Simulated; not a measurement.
**Energy profile**

The step: CH₄BClO ([CH3][B]([OH])[Cl]) → CH₂BCl ([CH2][B][Cl]) + H₂O (still joined by a long B–O bond); bonds formed: O2–H4; bonds broken: C3–H4; bonds weakened to dative contacts: B1–O2 (atoms numbered as in the saddle structure below).

```csv
atom,x (Å),y (Å),z (Å)
B1,0.0596,0.4967,0.4364
O2,-0.3654,-0.8776,1.0038
C3,0.3245,0.2589,-0.9643
H4,0.2122,-1.0115,0.0155
Cl5,0.3975,1.7304,1.6225
H6,-1.3152,-1.0574,1.0105
H7,0.9958,0.8610,-1.5648
H8,-0.3088,-0.4005,-1.5598
```

Electronic energies by CCSD(T) at an estimated basis limit (MP2 extrapolated from triple and quadruple zeta, plus CCSD(T) − MP2 in triple zeta), on PBE0-D4/def2-TZVP structures; CH₄BClO, singlet; no counterpoise correction. Basis: def2-TZVPP and def2-QZVPP; cores frozen in the correlated methods. Extrapolation: Hartree–Fock as exp(−7.88 √X), correlation as X^−2.97.

Q: Give the profile in eV, counted from the start structure. (An estimate is asked for; the value comes from the calculation.)

A: By the calculation:
```tsv
point	eV
start structure	0.000
saddle	3.798
end structure	3.091
separated: CH₂BCl (linked as [CH2][B][Cl]; B1, C3, Cl5, H7, H8; singlet) + H₂O (O2, H4, H6; singlet)	3.776
```

No T1 diagnostic of these runs exceeds 0.013.

For scale, one of the runs: CCSD(T)/def2-TZVPP, 191 basis functions, launched by `dft run in.yaml --threads 2 --pin off --events-out ev --progress --plain --max-ram 4352MiB`. Hardware: 2 CPU threads of an Arm Neoverse V2, shared host. Wall time 66 s; peak host memory 2.1 GiB.
